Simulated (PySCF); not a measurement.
# Correlation energy of Ra⁵⁸⁺ (radium, charge +58)

Starting occupation: [Ar] 3d10 4s2. All numbers are calculated (PySCF 2.14, X2C-1e with screened-nucleus spin-orbit coupling, Gaussian nucleus, in an even-tempered Gaussian basis (18 s from 4.2 bohr⁻², ratio 2.6; 15 p from 5.5 bohr⁻², ratio 2.6; 10 d from 5.5 bohr⁻², ratio 2.6; 6 f from 5.7 bohr⁻², ratio 2.8)). Frozen: [Ar]; 12 electrons correlated; the 90 highest virtual spinors left out.

MP2 pair energies summed by pair of shells (mhartree):

```csv
pair,energy,share (%)
3d3/2-3d5/2,-191.05,34.8
3d5/2-3d5/2,-135.11,24.6
4s1/2-4s1/2,-65.97,12.0
3d5/2-4s1/2,-59.98,10.9
3d3/2-3d3/2,-58.43,10.6
3d3/2-4s1/2,-38.36,7.0
```

Total MP2 correlation energy: -548.89 mhartree.

The virtual space was cut to 68 spinors, which keep -528.99 of the -548.89 mhartree of MP2 correlation.

```
  level  correlation energy (mhartree)
   CCSD                        -531.96
    (T)                          -0.53
CCSD(T)                        -532.49
```

Diagnostics: T1 = 9.0e-05, largest double amplitude 0.061.

Cost of the coupled-cluster step: 99 s of wall time on 1 thread of Neoverse-V2 (shared host), for 12 occupied and 68 virtual spinors.

The coupled-cluster values are those of the cut space; adding the MP2 remainder, -19.90 mhartree, estimates the full space.

At this charge the one-electron X2C treatment keeps the bare 1/r₁₂, with no two-electron picture change or Breit term. The effect here is smaller than on the frozen 1s shell.
